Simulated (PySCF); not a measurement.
CH$_{3}$Cl$_{3}$Si, charge +1, quartet, geometry from GFN2-xTB of the parent state (a state made from the parent by changing its charge; the spin is typed, not shown lowest).

Input for PySCF:
```python
from pyscf import gto, scf, dft

mol = gto.Mole()
mol.atom = '''
    C    -2.085393   -0.430024    0.057358
    Si   -0.225654   -0.046532    0.006206
    Cl    0.680406   -1.195024   -1.390628
    Cl    0.067757    1.900728   -0.455550
    Cl    0.609762   -0.425689    1.808829
    H    -2.266306   -1.469266    0.317442
    H    -2.594686    0.186602    0.792742
    H    -2.552211   -0.245996   -0.906287
'''
mol.basis = '6-31g'
mol.charge = 1
mol.spin = 3
mol.verbose = 4
mol.build()

mf = dft.UKS(mol)
mf.xc = 'pbe0'
mf.kernel()
mf.analyze()
```

**Question.** Estimate the nuclear repulsion energy that PySCF with PBE0/6-31G returns for this input.

**Answer.** 440.8053 Eh

**Question.** What is the computed HOMO energy (PBE0/6-31G)?

**Answer.** -7.80 eV

**Question.** What number of basis functions does PBE0/6-31G give?

**Answer.** 67

**Question.** Estimate the <S^2> that PBE0/6-31G returns for this input.

**Answer.** 3.759

These values belong to the state on which the SCF converged, which isn't shown to be the lowest.
